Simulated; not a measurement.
CH7Al2N can be A, `[CH3][Al]([NH2])[AlH2]`, or B, `C[N]([AlH2])[AlH2]`.

Program: an electronic-structure code. Geometries: PBE0-D4/def2-TZVP. ΔE: electronic, gas phase. CCSD(T)/CBS is the MP2 limit (def2-TZVPP, def2-QZVPP) plus CCSD(T) − MP2 in def2-TZVPP, frozen cores. DFT in def2-TZVPP. One conformer a species, not always the lowest.

Problem. Which is lower in electronic energy at CCSD(T)/CBS, and by how much? (An estimate is asked.)

Solution. The program gave: A, by 2.3 kJ/mol.

Problem. Give E(B) − E(A) in kJ/mol with MP2/def2-TZVPP, CCSD(T)/def2-TZVPP, HF/def2-TZVPP, LDA (SPW92), BLYP-D4, ωB97M-V, CCSD(T)/def2-SVP. (Best estimate.)

Solution. Computed: MP2/def2-TZVPP -9.4, CCSD(T)/def2-TZVPP -1.1, HF/def2-TZVPP -5.8, LDA (SPW92) 5.3, BLYP-D4 -6.3, ωB97M-V -8.7, CCSD(T)/def2-SVP -26.4. The order is the other way round with MP2/def2-TZVPP, CCSD(T)/def2-TZVPP, HF/def2-TZVPP, BLYP-D4, ωB97M-V, CCSD(T)/def2-SVP.

Problem. Does the order hold for the free energy at 298.15 K (harmonic terms from PBE0-D4)? (An estimate is asked.)

Solution. Computed: Too close to call: G(B) − G(A) = -0.6 kJ/mol, for one conformer each. Modes under 60 cm⁻¹, often nearly free rotors, make the harmonic entropy too high.

Largest T1 diagnostic: 0.012.

The D4 term adds −7.4 kJ/mol with B3LYP and −3.6 kJ/mol with PBE0; it sums over pairs of atoms, weighted by their polarisabilities, and B3LYP, whose exchange is more repulsive, gets the larger term. Leaving LDA and LC-ωPBE aside and taking each functional with its dispersion term where it has one, the values, not all of them listed here, spread over 30.5 kJ/mol, from B97M-V to PBE-D4. LDA lies −12.6 kJ/mol from PBE without D4.

B3LYP here is the variant with VWN-RPA as its local correlation; programs differ in this.

Wall times of runs on species here (11 atoms): BLYP-D4/def2-TZVPP single point (2 runs), 2.6 to 3.3 s each; PBE-D4/def2-TZVPP single point (2 runs), 3.3 to 4.1 s each; PBE0-D4/def2-TZVPP single point (2 runs), 3.5 to 4.8 s each; wB97M-V/def2-TZVPP single point (2 runs), 15 to 18 s each; PBE0-D4/def2-TZVP relaxation (2 runs), 32 to 41 s each; CCSD(T)/def2-TZVPP single point (2 runs), 6.6 to 8.2 min each. They ran on 2 threads of Arm Neoverse V1 or Arm Neoverse V2. The hosts were shared with other jobs. The program was a development build.
